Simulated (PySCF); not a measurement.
## Finite-field polarisability of Sb⁺ (antimony, charge +1)

[Kr] 4d10 5s2 5p2, high-spin 3P determinant. Computed with PySCF 2.14 in aug-cc-pwCVTZ-PP with ECP28MDF (8s7p6d4f1g, 96 functions), with a scalar-relativistic core potential. Frozen: 4s2 4p6 4d10. Energy changes in a uniform field (μhartree):

| axis | F (au) | HF | MP2 | CCSD | CCSD(T) |
| --- | --- | --- | --- | --- | --- |
| x | 0.0029 | -102.432 | -101.023 | -100.903 | -100.902 |
| x | 0.0058 | -409.795 | -404.164 | -403.675 | -403.670 |
| y | 0.0027 | -96.608 | -95.535 | -95.479 | -95.505 |
| y | 0.0054 | -386.603 | -382.312 | -382.082 | -382.186 |

By symmetry the remaining axis equals y.

Question: Derive α along x at CCSD(T) from the two fields.

Answer: With ΔE = −αF²/2 − γF⁴/24, α = −(16 ΔE(F) − ΔE(2F))/(6F²) = 23.99 bohr³.

Question: And the mean polarisability at each level?

Answer: The components xx, yy, zz at CCSD(T) are 23.99, 26.20, 26.20, the third axis being equal by symmetry to one of the two computed. Means: HF 25.79, MP2 25.48, CCSD 25.46, CCSD(T) 25.46 bohr³.
